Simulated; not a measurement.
Consider the redistribution: `N[SiH2]O[Si](N)(O)O` + `C[Si](N)(Cl)Cl` → `N[SiH2][Si](N)(Cl)Cl` + `CO[Si](N)(O)O`.

Isolated molecules relaxed with PBE0-D4/def2-TZVP; ΔE leaves out vibrations. CBS: MP2 limit from def2 TZ/QZ plus the TZ coupled-cluster correction, frozen cores. Functionals use def2-TZVPP. B3LYP here is the variant with VWN-RPA as its local correlation; programs differ in this. Each species was taken in one conformer, which may not be the lowest.

```csv
level,ΔE (kJ/mol),difference from CCSD(T)/CBS
r2SCAN-D4,244.2,-3.0
PBE0-D4,230.3,-16.9
B3LYP-D4,235.9,-11.3
ωB97X-V,237.8,-9.4
B2PLYP,244.2,-3.0
PBE,218.9,-28.3
r2SCAN,243.9,-3.3
PBE0,229.4,-17.8
HF/def2-TZVPP,247.4,0.2
CCSD/def2-TZVPP,247.3,0.1
CCSD(T)/def2-TZVPP,246.7,-0.5
HF/def2-QZVPP,248.9,1.7
MP2/def2-QZVPP,259.3,12.1
SCS-MP2/def2-QZVPP,252.6,5.4
MP2/CBS(def2),259.0,11.8
CCSD/CBS(def2),247.8,0.6
CCSD(T)/CBS,247.2,0
```

Largest T1 diagnostic among the species: 0.011.

From PBE to PBE0 (25 % exact exchange), in def2-TZVPP and without D4, ΔE moves by +10.5 kJ/mol.

CCSD(T)/CBS has its own doubt, a few kJ/mol and more with outer-core shells, so smaller differences from it don't rank the levels.

Wall times of runs on species here (10 to 15 atoms): PBE0-D4/def2-TZVPP single point (4 runs), 1.8 to 6.5 s each on 2 to 4 threads, plus one NVIDIA H100 GPU for 3 of the runs; PBE0-D4/def2-TZVP vibrational analysis, 2.9 min on 4 threads. They ran on AMD EPYC 7R13 or Arm Neoverse V1. The hosts and some GPUs were shared, so the times are rough. The program was a development build.
